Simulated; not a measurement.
Reactions of CH2F2Zn, SMILES `F[CH2][Zn][F]`.

Calculated with an electronic-structure code (gas phase, PBE0-D4/def2-TZVP geometries, no zero-point term in ΔE). CCSD(T)/CBS adds triple-zeta CCSD(T) − MP2 to the extrapolated MP2 energy (def2 sets, frozen cores). This one scheme is used for every species. Scalar relativity is left out up to krypton. Each species was taken in one conformer, which may not be the lowest.

```
                                               reaction  MP2/CBS(def2) (kJ/mol)  CCSD/CBS(def2) (kJ/mol)  CCSD(T)/CBS(def2) (kJ/mol)
          `F[CH2][Zn][F]` + H₂S → `[F][Zn][CH2]S` + H–F                     -75                      -59                         -62
`F[CH2][Zn][F]` + CH₃SH → `C[S][Zn][F]` + fluoromethane                    -116                     -114                        -113
       `F[CH2][Zn][F]` + `C#CC` → `CC#CCF` + `[F][ZnH]`                     -10                      -12                         -11
                 `F[CH2][Zn][F]` → `[CH]F` + `[F][ZnH]`                     392                      359                         362
```

Largest T1 diagnostic: 0.018, for `[CH]F`.

Wall times of runs on species here (2 to 10 atoms): PBE0-D4/def2-TZVP relaxation (11 runs), 0.6 to 31 s each; PBE0-D4/def2-TZVP vibrational analysis (11 runs), 1.2 s to 4.5 min each. They ran on 2 to 4 threads of various AMD EPYC, Arm Neoverse and Intel Xeon processors (where recorded). Some hosts were shared with other jobs. The program was a development build.
